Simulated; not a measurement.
Po+, 83 electrons, occupied as [Hg] 6p3 (the NIST ground configuration). Method: Dirac Kohn-Sham, PBEsol, spin-unpolarised, spherical densities, point nucleus; open shells fill j = l - 1/2 first; computed with a radial shooting solver on a logarithmic mesh with Libxc functionals.

Normalised radial functions P(r) = r R(r) (large component), r in bohr:

r           5d3/2    6s1/2    7s1/2
0.001349   0.0001   0.0485   0.0177
0.001858   0.0001   0.0592   0.0217
0.002579   0.0003   0.0710   0.0260
0.00358    0.0006   0.0823   0.0301
0.00497    0.0014   0.0907   0.0332
0.006845   0.0030   0.0920   0.0337
0.009502   0.0065   0.0806   0.0295
0.01319    0.0143   0.0499   0.0183
0.01816    0.0301  -0.0020  -0.0007
0.02522    0.0620  -0.0711  -0.0260
0.035      0.1197  -0.1302  -0.0477
0.04821    0.2070  -0.1329  -0.0486
0.06692    0.3142  -0.0388  -0.0142
0.0929     0.3776   0.1221   0.0447
0.129      0.2855   0.1991   0.0728
0.1776    -0.0238   0.0453   0.0163
0.2465    -0.4243  -0.2294  -0.0842
0.3422    -0.5263  -0.2231  -0.0806
0.4713    -0.0956   0.1612   0.0611
0.6542     0.6212   0.4290   0.1545
0.9082     1.0436   0.0987   0.0220
1.251      0.9275  -0.5165  -0.1990
1.736      0.5284  -0.8262  -0.2414
2.41       0.1964  -0.6508  -0.0031
3.346      0.0441  -0.2998   0.3381
4.608      0.0054  -0.0798   0.5051
6.396      0.0003  -0.0100   0.4027
8.879      0.0000  -0.0005   0.1772
12.23      0.0000  0.0000   0.0422
16.97      0.0000  0.0000   0.0043

5d3/2: eigenvalue -42.878 eV, 2 radial nodes at r = 0.174, 0.493 bohr, <r> = 1.15 bohr, 90 % of the charge inside 1.72 bohr. 6s1/2: eigenvalue -24.418 eV, 5 radial nodes at r = 0.0180, 0.0728, 0.187, 0.420, 0.957 bohr, <r> = 2.03 bohr, 90 % of the charge inside 2.93 bohr. 7s1/2 (empty): eigenvalue -4.924 eV, 6 radial nodes at r = 0.0180, 0.0728, 0.187, 0.418, 0.937, 2.42 bohr, <r> = 5.33 bohr, 90 % of the charge inside 7.66 bohr.

Run time: the calculation behind this took 0.25 s of wall time on one thread (processor not recorded).
